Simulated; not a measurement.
The gradient vanishes at this geometry of WH5.

```xyz
6

W      0.0000     0.0000     0.2368
H      0.0000     0.0000     1.9863
H      1.4972     0.0000    -0.5557
H      0.0000     1.4972    -0.5557
H     -1.4972     0.0000    -0.5557
H      0.0000    -1.4972    -0.5557
```
Charge 0, spin multiplicity 2.

Problem. Is this stationary point a minimum or a saddle point for Hartree-Fock/def2-TZVP with def2 ECPs, unrestricted as run? Give the evidence from the Hessian.

Solution. Saddle of order 2, 195i, 195i cm⁻¹. Vibrational wavenumbers (cm⁻¹): 195i, 195i, 803, 803, 839, 894, 959, 1982, 2002, 2059, 2059, 2117. The lowest imaginary mode moves mainly H3, H5. Stepping along it and relaxing lowers the energy by 0.94 kcal/mol: the bonds are kept, in a shape that is five-coordinate with largest angles of 127° and 123° (that point against this one: sorted bond angles differing by up to 26°), and the point group is then C2v (minimum). Another start of this set ends 0.17 kcal/mol lower than the final point (five-coordinate with largest angles of 124° and 124°; that end against the C2v minimum: sorted bond angles differing by up to 30°; Cs). At the final point <S²> = 0.80. Spin–orbit coupling is left out, which matters for heavy atoms. The multiplicity was held at 2; other spin states were not compared, and one may lie lower.
